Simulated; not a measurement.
Results of a calculation; reference values are marked as such.
U3+, 89 electrons, occupied as [Rn] 5f2.75 7p0.25 (fractional occupations, a model configuration).

Code: a radial shooting solver on a logarithmic mesh with Libxc functionals. Model: scalar-relativistic Kohn-Sham, XLYP, spin-unpolarised, spherical densities, finite nucleus; Fermi nuclear charge, rms radius 5.8571 fm.

Energy parts (hartree):
part                       energy
total                 -27962.5340
kinetic                32839.9485
electron-nucleus      -70657.3860
Hartree                10328.3572
exchange-correlation    -473.4538

Orbitals (lengths in bohr, moments of r in powers of bohr):
| orbital | occ. | eigenvalue (hartree) | <r> | <r^2> | <r^4> |
|---|---|---|---|---|---|
| 1s | 2 | -4261.468 | 0.01366 | 0.0002620 | 1.960e-07 |
| 2s | 2 | -797.6449 | 0.05733 | 0.003913 | 0.00002684 |
| 2p | 6 | -663.3648 | 0.05340 | 0.003496 | 0.00002440 |
| 3s | 2 | -202.0787 | 0.1479 | 0.02505 | 0.0009467 |
| 3p | 6 | -164.7780 | 0.1521 | 0.02685 | 0.001128 |
| 3d | 10 | -132.2850 | 0.1383 | 0.02236 | 0.0008709 |
| 4s | 2 | -52.15720 | 0.3203 | 0.1157 | 0.01915 |
| 4p | 6 | -39.96468 | 0.3449 | 0.1350 | 0.02658 |
| 4d | 10 | -27.65287 | 0.3580 | 0.1474 | 0.03346 |
| 4f | 14 | -14.60232 | 0.3546 | 0.1472 | 0.03872 |
| 5s | 2 | -12.28557 | 0.6671 | 0.4972 | 0.3465 |
| 5p | 6 | -8.51373 | 0.7510 | 0.6327 | 0.5717 |
| 5d | 10 | -4.53318 | 0.8825 | 0.8842 | 1.182 |
| 5f | 2.75 | -0.99678 | 1.396 | 2.357 | 11.12 |
| 6s | 2 | -2.63627 | 1.461 | 2.378 | 8.045 |
| 6p | 6 | -1.71331 | 1.775 | 3.528 | 18.16 |
| 6d | 0 | -0.85162 | 2.547 | 7.337 | 82.38 |
| 6f | 0 | -0.36220 | 4.964 | 27.63 | 1114 |
| 7s | 0 | -0.83749 | 3.278 | 11.90 | 196.1 |
| 7p | 0.25 | -0.62151 | 4.007 | 17.80 | 438.0 |

The highest occupied level is 7p at -16.912 eV. The configuration is held as typed, so some empty levels lie below it. The density falls to 0.001 e/bohr^3 at r = 3.81 bohr.

Time and hardware: the run behind this needed 0.26 s on one thread (processor not recorded).
